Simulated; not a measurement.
Neutral radium, configuration [Rn] 7s2 (the NIST ground configuration).

Calculated with a radial shooting solver on a logarithmic mesh with Libxc functionals: Dirac Kohn-Sham, PBE, spin-unpolarised, spherical densities, finite nucleus; Fermi nuclear charge, rms radius 5.7211 fm.

Energy parts (hartree):
| part | energy |
|---|---|
| total | -25038.7220 |
| kinetic | 29959.8077 |
| electron-nucleus | -64007.5096 |
| Hartree | 9450.5037 |
| exchange-correlation | -441.5237 |

Orbitals (lengths in bohr, moments of r in powers of bohr):
orbital,occ.,eigenvalue (hartree),<r>,<r^2>
1s1/2,2,-3818.255,0.01457,0.0002965
2s1/2,2,-701.0444,0.06046,0.004399
2p1/2,2,-675.5090,0.04921,0.003056
2p3/2,4,-562.5065,0.05890,0.004227
3s1/2,2,-173.8629,0.1572,0.02844
3p1/2,2,-162.1561,0.1480,0.02565
3p3/2,4,-136.4345,0.1655,0.03185
3d3/2,4,-117.4025,0.1431,0.02405
3d5/2,6,-112.0678,0.1484,0.02571
4s1/2,2,-42.64070,0.3438,0.1335
4p1/2,2,-37.41919,0.3430,0.1340
4p3/2,4,-30.87154,0.3786,0.1628
4d3/2,4,-22.41749,0.3779,0.1647
4d5/2,6,-21.20099,0.3888,0.1741
4f5/2,6,-10.13613,0.3850,0.1749
4f7/2,8,-9.83368,0.3907,0.1799
5s1/2,2,-8.85756,0.7327,0.6004
5p1/2,2,-6.91342,0.7682,0.6631
5p3/2,4,-5.47796,0.8494,0.8105
5d3/2,4,-2.64982,0.9792,1.093
5d5/2,6,-2.44600,1.010,1.163
6s1/2,2,-1.27495,1.679,3.154
6p1/2,2,-0.76148,1.916,4.143
6p3/2,4,-0.55494,2.176,5.357
7s1/2,2,-0.12050,4.747,25.47

The highest occupied level is 7s1/2 at -3.279 eV. Summed over all electrons, <r^2> = 110.0 bohr^2, which gives a Langevin (diamagnetic) susceptibility term of -87.1 x 10^-6 cm^3/mol. For comparison, the ionisation energy in NIST's Atomic Spectra Database is 5.278 eV (measured). In exact Kohn-Sham theory the highest level is minus the ionisation energy, but local and semilocal functionals leave it too shallow, through self-interaction and a potential that decays too fast; potentials with the right tail come closer. The electron density at the nucleus is 4.434e+06 e/bohr^3.

Time and hardware: the calculation behind this took 0.16 s on one thread (processor not recorded).
